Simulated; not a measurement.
Task: These are the eigenvalues of the occupied orbitals of an atom or ion with whole-number occupations (hartree). All-electron calculation, scalar-relativistic Kohn-Sham, r2SCAN, spin-unpolarised, spherical densities, finite nucleus; meta-GGA in the generalised Kohn-Sham scheme; Fermi nuclear charge, rms radius of each element as measured or else 0.836 A^(1/3) + 0.57 fm. Program: a radial shooting solver on a logarithmic mesh with Libxc functionals.

1s: -7992.559
2s: -1667.269
2p: -1208.486
3s: -452.9780
3p: -331.1679
3d: -264.0203
4s: -133.1586
4p: -93.78507
4d: -68.19767
4f: -45.38974
5s: -36.51038
5p: -23.34786
5d: -13.83545
6s: -7.66813
5f: -5.22622
6p: -3.86888
6d: -1.17811
7s: -0.93090
7p: -0.23468

Which element is it, and in what charge state? The configuration may be excited.

Result: Z = 117, tennessine, charge 0: Ts in [Rn] 5f14 6d10 7s2 7p5. The list shows which subshells hold electrons but not how many an open one holds; the 1s level, -7992.6 hartree, gives Z - s = 126.4 by -(Z - s)^2/2, which with screening and relativity narrows Z to a few neighbours, and the depths of the outer levels then fix element, charge and occupations together.

Timing: the calculation behind this took 0.12 s (wall time) on one thread (processor not recorded).
